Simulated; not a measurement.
One change: `C[SiH2]S[SiH2]F` becomes `F[SiH2][S][GeH3]`.

PBE0-D4/def2-TZVP geometries, multiplicity 1. Each molecule was computed in one conformer, which needn't be the lowest.

Scalar relativity is left out up to krypton.

| property | `C[SiH2]S[SiH2]F` |
| --- | --- |
| HOMO energy (PBE/def2-TZVPP) / eV | -6.55 |
| zero-point energy (PBE0-D4/def2-TZVP) / kJ/mol | 201.6 |
| size of the dipole moment (B3LYP/def2-TZVPP) / D | 0.97 |
| HOMO–LUMO gap (ωB97M-V/def2-TZVPP) / eV | 11.70 |
| HOMO energy (B3LYP/def2-TZVPP) / eV | -7.49 |
| HOMO–LUMO gap (PBE0/def2-TZVPP) / eV | 7.76 |

Question: What does the change do to each property? (An estimate is asked.)

Answer: Computed: 
```
                                        property  `F[SiH2][S][GeH3]`  shift
               HOMO energy (PBE/def2-TZVPP) / eV               -6.56  -0.01
  zero-point energy (PBE0-D4/def2-TZVP) / kJ/mol               120.9  -80.7
size of the dipole moment (B3LYP/def2-TZVPP) / D                1.41   0.44
         HOMO–LUMO gap (ωB97M-V/def2-TZVPP) / eV               11.39  -0.31
             HOMO energy (B3LYP/def2-TZVPP) / eV               -7.50  -0.01
            HOMO–LUMO gap (PBE0/def2-TZVPP) / eV                7.38  -0.38
```

The zero-point energy changes by -80.7 kJ/mol with -9 modes. Dipoles are sizes alone; their direction can turn.

Positive LUMOs are unbound, so they and the gaps depend on the basis.

B3LYP here is the variant with VWN-RPA as its local correlation; programs differ in this.

Wall times of runs on species here (9 to 12 atoms): PBE0-D4/def2-TZVPP single point (2 runs), 4.2 to 5.5 s each; B97M-V/def2-TZVPP single point (2 runs), 7.5 to 11 s each; wB97M-V/def2-TZVPP single point (2 runs), 12 to 16 s each; PBE0-D4/def2-TZVP relaxation (2 runs), 46 s to 2.4 min each; PBE0-D4/def2-TZVP vibrational analysis (2 runs), 2.3 to 2.8 min each. They ran on 4 threads of Arm Neoverse V1 (where recorded). Some hosts were shared with other jobs. The program was a development build.
